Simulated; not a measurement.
C2H4BFO2 can be A, `OC1(O)CB1F`, or B, `COC1OB1F`.

Isolated molecules relaxed with PBE0-D4/def2-TZVP; ΔE leaves out vibrations. CCSD(T)/CBS adds triple-zeta CCSD(T) − MP2 to the extrapolated MP2 energy (def2 sets, frozen cores). DFT in def2-TZVPP. B3LYP here is the variant with VWN-RPA as its local correlation; programs differ in this. Each species was taken in one conformer, which may not be the lowest.

Question: Which isomer does CCSD(T)/CBS put lower? Give the gap. (Estimate.)

Answer: Computed: B, by 131.3 kJ/mol.

Question: Give E(B) − E(A) in kJ/mol with CCSD/def2-TZVPP, PBE0-D4, B3LYP, ωB97M-V, MP2/def2-TZVPP, PBE-D4, r2SCAN-D4. (Best estimate.)

Answer: The calculation gave: CCSD/def2-TZVPP -132.8, PBE0-D4 -122.5, B3LYP -139.2, ωB97M-V -127.3, MP2/def2-TZVPP -137.5, PBE-D4 -129.1, r2SCAN-D4 -134.1. None reverses the order clearly.

Largest T1 diagnostic: 0.014.

From PBE to PBE0 (25 % exact exchange), in def2-TZVPP and without D4, E(B) − E(A) moves by +6.8 kJ/mol.

Wall-clock times of runs on species here (10 atoms): PBE-D4/def2-TZVPP single point (2 runs), 2.2 to 2.3 s each; CCSD(T)/def2-TZVPP single point (2 runs), 3.1 min each. They ran on 4 threads of Arm Neoverse V1. The hosts were shared, so the times are rough. The program was a development build.
